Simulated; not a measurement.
Reactions of CH8SSi2, SMILES `[SiH3]C([SiH3])S`.

Isolated molecules relaxed with PBE0-D4/def2-TZVP; ΔE leaves out vibrations. CCSD(T)/CBS adds triple-zeta CCSD(T) − MP2 to the extrapolated MP2 energy (def2 sets, frozen cores). This one scheme is used for every species. DFT in def2-TZVPP. For As, Br, Ga, Ge outer-core shells are correlated without core-valence functions, which leaves a few kJ/mol of doubt a bond. Scalar relativity is left out up to krypton. One conformer a species, not always the lowest. Close contacts that the SMILES don't draw, and that count in the energies: Br···B 2.28 Å in `BC(F)Br`.

```tsv
reaction	CCSD(T)/CBS(def2) (kcal/mol)
`[SiH3]C([SiH3])S` + `NBF` → `FBN[SiH3]` + `[SiH3]CS`	-9.1
`[SiH3]C([SiH3])S` + `N[SiH]1[SiH2]S1` → `[SiH3][SiH]1[SiH2]S1` + `NC([SiH3])S`	?
`[SiH3]C([SiH3])S` + `N[SiH2]S` → `[SiH3][SiH2]S` + `NC([SiH3])S`	32.1
`[SiH3]C([SiH3])S` + `NC(O)O[SiH3]` → `OC([SiH3])O[SiH3]` + `NC([SiH3])S`	19.9
`[SiH3]C([SiH3])S` + `BC(F)Br` → `BC([SiH3])Br` + `FC([SiH3])S`	?
`[SiH3]C([SiH3])S` + `[OH][GaH][SH]` → `[SiH3][O][GaH][SH]` + `[SiH3]CS`	-23.6
`[SiH3]C([SiH3])S` + `BCl` → `[SiH3]C([SiH3])BCl` + H₂S	-22.5
`[SiH3]C([SiH3])S` + CH₃SH → `CSC([SiH3])S` + SiH₄	10.4
`[SiH3]C([SiH3])S` + `CO[AsH2]` → `CO[AsH][SiH3]` + `[SiH3]CS`	?
`[SiH3]C([SiH3])S` + `[OH][GeH]([F])[F]` → `[F][GeH]([F])[O][SiH3]` + `[SiH3]CS`	-22.4
```

Q: Fill in the missing values. (An estimate is asked.)

A: the program gave: `[SiH3]C([SiH3])S` + `N[SiH]1[SiH2]S1` → `[SiH3][SiH]1[SiH2]S1` + `NC([SiH3])S`: +29.4 kcal/mol; `[SiH3]C([SiH3])S` + `BC(F)Br` → `BC([SiH3])Br` + `FC([SiH3])S`: +4.1 kcal/mol; `[SiH3]C([SiH3])S` + `CO[AsH2]` → `CO[AsH][SiH3]` + `[SiH3]CS`: -2.9 kcal/mol.

Largest T1 diagnostic: 0.014, for `[SiH3][SiH]1[SiH2]S1`.

Wall-clock times of runs on species here (3 to 13 atoms): PBE0-D4/def2-TZVPP single point (26 runs), 0.25 to 8 s each on 2 to 4 threads; PBE0-D4/def2-TZVP vibrational analysis (18 runs), 2.9 s to 13 min each on 2 to 4 threads, plus one NVIDIA H100 GPU for one of the runs. They ran on various AMD EPYC, Arm Neoverse and Intel Xeon processors (where recorded). Some hosts and some GPUs were shared with other jobs. The program was a development build.
